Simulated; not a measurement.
Gas-phase electronic energies from the program, PBE0-D4/def2-TZVP geometries. CBS: MP2 limit from def2 TZ/QZ plus the TZ coupled-cluster correction, frozen cores. This one scheme is used for every species. Functionals use def2-TZVPP. B3LYP here is the variant with VWN-RPA as its local correlation; programs differ in this. For Ge outer-core shells are correlated without core-valence functions, which leaves a few kJ/mol of doubt a bond. Scalar relativity is left out up to krypton. One conformer a species, not always the lowest.

`C[N]([GeH3])[SiH2]O` → `C[NH][GeH3]` + `O[SiH]`  (silylene formation by 1,1-elimination)

```csv
level,ΔE (kcal/mol),difference from CCSD(T)/CBS
PBE-D4,59.6,-3.4
r2SCAN-D4,65.4,2.4
B3LYP-D4,60.8,-2.2
ωB97X-V,64.1,1.1
B2PLYP,60.3,-2.7
PBE,56.6,-6.4
r2SCAN,64.6,1.6
B3LYP,56.0,-7.0
HF/def2-TZVPP,60.0,-3.0
MP2/def2-TZVPP,66.7,3.7
CCSD/def2-TZVPP,61.3,-1.7
CCSD(T)/def2-TZVPP,61.9,-1.1
MP2/def2-QZVPP,67.3,4.3
HF/CBS(def2),60.2,-2.8
MP2/CBS(def2),67.8,4.8
CCSD/CBS(def2),62.4,-0.6
CCSD(T)/CBS,63.0,0
```

Largest T1 diagnostic among the species: 0.016.

From PBE to PBE0 (25 % exact exchange), in def2-TZVPP and without D4, ΔE moves by +4.2 kcal/mol. In def2-TZVPP, CCSD(T) changes the Hartree–Fock value by +1.9 kcal/mol (the triples alone add +0.6 kcal/mol) and MP2 changes it by +6.6 kcal/mol.

CCSD(T)/CBS has its own doubt, a few kJ/mol and more with outer-core shells, so smaller differences from it don't rank the levels.

Wall times of runs on species here (4 to 14 atoms): B3LYP-D4/def2-TZVPP single point (3 runs), 0.4 to 6.5 s each on 2 to 4 threads, plus one NVIDIA H100 GPU for one of the runs; PBE0-D4/def2-TZVP vibrational analysis (2 runs), 6 s to 2.8 min each on 2 to 4 threads. They ran on AMD EPYC 7R13 or Arm Neoverse V2 (where recorded). Some hosts and some GPUs were shared, and the program was a development build.
